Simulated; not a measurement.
Cr I, configuration [Ar] 3d5 4s1. Calculated with a radial shooting solver on a logarithmic mesh with Libxc functionals: Dirac Kohn-Sham, OLYP, spin-unpolarised, spherical densities, finite nucleus; open shells are shared between the two j in proportion to 2j + 1; Fermi nuclear charge, rms radius 3.6452 fm.

Unscreened Slater integrals over Kohn-Sham orbitals (eV). Large and small components are both included.

F0(3d5/2,3d5/2): 17.580
F2(3d5/2,3d5/2): 7.6382
F4(3d5/2,3d5/2): 4.6689
F0(3d5/2,3d3/2): 17.641
F2(3d5/2,3d3/2): 7.6683
G2(3d5/2,3d3/2): 7.6644
G4(3d5/2,3d3/2): 4.6857
F0(3d5/2,4s1/2): 8.8199
G2(3d5/2,4s1/2): 1.4348
F0(3d5/2,3p3/2): 20.787
F2(3d5/2,3p3/2): 9.3504
G1(3d5/2,3p3/2): 11.575
G3(3d5/2,3p3/2): 6.9034
F0(3d3/2,3d3/2): 17.701
F2(3d3/2,3d3/2): 7.6987
F0(3d3/2,4s1/2): 8.8300
G2(3d3/2,4s1/2): 1.4194
F0(3d3/2,3p3/2): 20.870
F2(3d3/2,3p3/2): 9.3998
G1(3d3/2,3p3/2): 11.637
G3(3d3/2,3p3/2): 6.9414
F0(4s1/2,4s1/2): 6.9925
F0(4s1/2,3p3/2): 9.2305
G1(4s1/2,3p3/2): 0.44611
F0(3p3/2,3p3/2): 25.446
F2(3p3/2,3p3/2): 12.715

Time and hardware: the run behind this took 0.14 s (wall time) on one thread of Arm Neoverse N1. The host was shared with other jobs.
